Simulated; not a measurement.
Geometry (Å), basis def2-TZVP:
```xyz
3

Sn     0.01497    -0.03899    -0.68176
H      1.56060    -0.02243     0.36601
H     -1.56937     0.00269     0.30572
```

Output of a run of the program:

```
Functional definition: B3LYP
integrals: 0.01 GiB planned
520 factors; their error is unknown
mean field: 0.16 GiB planned
mean field evaluation 1: about -5863.1625 eV, gradient 7.3e0 eV
mean field evaluation 2: about -5863.2519 eV, gradient 7.6e0 eV
mean field evaluation 4: about -5863.5397 eV, gradient 1.8e-1 eV
mean field evaluation 8: about -5863.6066 eV, gradient 1.8e-2 eV
mean field -5863.60664894 eV, -215.4835698531 hartree, gradient 5.3e-5 eV, S^2 2.003989; 0 other end points of the search recorded, 0 dependent functions left out
the calculation of the forces begins
reference -5863.60685381 eV, -215.4835773821 hartree; 13, 11 occupied and 49, 51 virtual orbitals, 520 factors
relax step   1: F+E_penalty+E_count = -5863.65927531 eV  Δ(F+E_penalty+E_count) = +0.000e0 eV  max|allowed force component| = 1.347e0 eV/Å  Δτ_max = 0.0000 Å  (29 SCF iters, accepted)
these checks for a lower state are left out or cut short: starts, cluster_reference, orbital_swaps, neighbouring_geometries, increment
integrals: 0.01 GiB planned
520 factors; their error is unknown
mean field: 0.16 GiB planned
mean field evaluation 16: about -5863.5549 eV, gradient 5.3e-1 eV
mean field -5863.62846120 eV, -215.4843714388 hartree, gradient 1.4e-5 eV, S^2 2.001465; 0 other end points of the search recorded, 0 dependent functions left out
the calculation of the forces begins
reference -5863.62866376 eV, -215.4843788828 hartree; 13, 11 occupied and 49, 51 virtual orbitals, 520 factors
relax step   2: F+E_penalty+E_count = -5863.68095719 eV  Δ(F+E_penalty+E_count) = -2.168e-2 eV  max|allowed force component| = 1.566e0 eV/Å  Δτ_max = 0.1945 Å  (34 SCF iters, accepted)
these checks for a lower state are left out or cut short: starts, cluster_reference, orbital_swaps, neighbouring_geometries, increment
integrals: 0.01 GiB planned
520 factors; their error is unknown
mean field: 0.16 GiB planned
mean field -5863.78283873 eV, -215.4900447084 hartree, gradient 7.6e-6 eV, S^2 2.001864; 0 other end points of the search recorded, 0 dependent functions left out
the calculation of the forces begins
reference -5863.78304176 eV, -215.4900521699 hartree; 13, 11 occupied and 49, 51 virtual orbitals, 520 factors
relax step   3: F+E_penalty+E_count = -5863.83517660 eV  Δ(F+E_penalty+E_count) = -1.542e-1 eV  max|allowed force component| = 2.593e-1 eV/Å  Δτ_max = 0.0725 Å  (32 SCF iters, accepted)
these checks for a lower state are left out or cut short: starts, cluster_reference, orbital_swaps, neighbouring_geometries, increment
integrals: 0.01 GiB planned
520 factors; their error is unknown
mean field: 0.16 GiB planned
mean field evaluation 32: about -5863.7174 eV, gradient 1.3e0 eV
mean field -5863.78615011 eV, -215.4901663995 hartree, gradient 1.6e-5 eV, S^2 2.002053; 0 other end points of the search recorded, 0 dependent functions left out
the calculation of the forces begins
reference -5863.78635291 eV, -215.4901738522 hartree; 13, 11 occupied and 49, 51 virtual orbitals, 520 factors
relax step   4: F+E_penalty+E_count = -5863.83858731 eV  Δ(F+E_penalty+E_count) = -3.411e-3 eV  max|allowed force component| = 8.693e-2 eV/Å  Δτ_max = 0.0441 Å  (33 SCF iters, accepted)
these checks for a lower state are left out or cut short: starts, cluster_reference, orbital_swaps, neighbouring_geometries, increment
integrals: 0.01 GiB planned
520 factors; their error is unknown
mean field: 0.16 GiB planned
mean field -5863.78747976 eV, -215.4902152634 hartree, gradient 1.4e-5 eV, S^2 2.002009; 0 other end points of the search recorded, 0 dependent functions left out
the calculation of the forces begins
reference -5863.78768281 eV, -215.4902227252 hartree; 13, 11 occupied and 49, 51 virtual orbitals, 520 factors
relax step   5: F+E_penalty+E_count = -5863.83985620 eV  Δ(F+E_penalty+E_count) = -1.269e-3 eV  max|allowed force component| = 2.947e-3 eV/Å  Δτ_max = 0.0174 Å  (33 SCF iters, accepted)
these checks for a lower state are left out or cut short: starts, cluster_reference, orbital_swaps, neighbouring_geometries, increment
integrals: 0.01 GiB planned
520 factors; their error is unknown
mean field: 0.16 GiB planned
mean field -5863.78747989 eV, -215.4902152680 hartree, gradient 5.5e-5 eV, S^2 2.002010; 0 other end points of the search recorded, 0 dependent functions left out
the calculation of the forces begins
reference -5863.78768292 eV, -215.4902227292 hartree; 13, 11 occupied and 49, 51 virtual orbitals, 520 factors
relax step   6: F+E_penalty+E_count = -5863.83985960 eV  Δ(F+E_penalty+E_count) = -3.402e-6 eV  max|allowed force component| = 1.423e-4 eV/Å  Δτ_max = 0.0009 Å  (22 SCF iters, accepted)
integrals: 0.01 GiB planned
520 factors; their error is unknown
mean field: 0.16 GiB planned
mean field evaluation 64: about -5863.7875 eV, gradient 4.3e-4 eV
mean field -5863.78747989 eV, -215.4902152680 hartree, gradient 5.5e-5 eV, S^2 2.002010; 1 other end points of the search recorded, 0 dependent functions left out
the calculation of the forces begins
reference -5863.78768292 eV, -215.4902227292 hartree; 13, 11 occupied and 49, 51 virtual orbitals, 520 factors
Total energy: -5863.84006263 eV, -215.4921476482 hartree
Atom 0 at     0.013178    -0.036286    -0.587287 Å, force    -0.000002     0.000003     0.000112 eV/Å
Atom 1 at     1.484860    -0.023162     0.317295 Å, force    -0.000140    -0.000000    -0.000059 eV/Å
Atom 2 at    -1.491842     0.000719     0.259965 Å, force     0.000142    -0.000003    -0.000053 eV/Å
Dipole moment:     0.001182    -0.001777    -0.062112 e Å
```

Task: Write an input that produces this run.

Result: Several could match; the one computed here, for triplet SnH₂ (an excited state; the ground state is a singlet): 
Input:
```yaml
crystal:
  periodic: [false, false, false]
  atoms:
    - {symbol: Sn, position_ang: [0.01496774, -0.03898959, -0.68176154]}
    - {symbol: H, position_ang: [1.56059627, -0.02242521, 0.36601002]}
    - {symbol: H, position_ang: [-1.56936850, 0.00268525, 0.30572323]}
basis:
  gaussian:
    orbitals: def2-TZVP
hamiltonian:
  xc: b3lyp
  dispersion: d3bj
magnetization: {spin_polarized: true, initial_magnetization: 2}
relax: {f_tol: 0.002, max_steps: 150}
```
